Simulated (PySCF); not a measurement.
Compound: Pd(PH3)2(C2H2), C2H8P2Pd (singlet state).
Cartesian coordinates in Å at the PBE0-D3(BJ)/def2-SVP level; atoms count from 1:
```xyz
13
C2H8P2Pd angstrom
Pd    -0.178   -0.325   -0.084
P      2.006   -0.145    0.632
H      2.648   -1.172    1.382
H      2.474    0.927    1.448
H      3.035   -0.026   -0.347
P     -0.983    1.836   -0.116
H     -0.152    2.995   -0.126
H     -1.811    2.278    0.955
H     -1.848    2.287   -1.153
C     -1.669   -1.607   -0.717
C     -0.647   -2.307   -0.436
H     -2.694   -1.526   -1.060
H     -0.150   -3.266   -0.357
```

Theory: PBE0-D3(BJ)/def2-SVP geometry optimisation, gas phase, def2 core potentials past Kr (PySCF 2.14.0).

Problem. Which atoms are bound to Pd1, and at what distances?

Solution. 4 atoms: C10 2.066 Å, C11 2.067 Å, P6 2.305 Å, P2 2.306 Å. The nearest atom not counted as bound is H12, at 2.95 Å (others tie with it).

Problem. List the angles at Pd1.

Solution. 
| angle | degrees | distance of the outer atoms (Å) |
| --- | --- | --- |
| P2–Pd1–C10 | 145.8 | 4.18 |
| P6–Pd1–C11 | 144.8 | 4.17 |
| P2–Pd1–C11 | 110.0 | 3.58 |
| P6–Pd1–C10 | 109.0 | 3.56 |
| P2–Pd1–P6 | 105.2 | 3.66 |
| C10–Pd1–C11 | 35.8 | 1.27 |

Problem. Describe the arrangement about Pd1 in numbers.

Solution. Angles from 35.8° to 145.8°; τ4 = (360° − α − β)/141° = 0.49 with α and β the two widest (0 for a square, 1 for a tetrahedron). Some of the bound atoms are bonded to each other.

Problem. What are the other bond lengths?

Solution. P2–H3 and 5 like bonds 1.425 Å; C10–C11 1.270 Å; C10–H12, C11–H13 1.084 Å.

Problem. Give some angles away from the centre.

Solution. Pd1–C10–C11 72.1°.

Problem. What are the rotational constants (commonest isotopes, rigid rotor)?

Solution. A = 2069, B = 1912, C = 1012 MHz: an asymmetric top.

Point group: near C2, missed by 0.18 Å at most; the miss may be what the optimiser left on a soft mode. Charge 0, singlet. No frequency check.

On Arm Neoverse V1, one thread, shared host with 32 logical CPUs at a one-minute load of 11, this took 1.8 min of wall time and 0.55 GiB of memory at its peak. That covers the optimisation of the geometry.
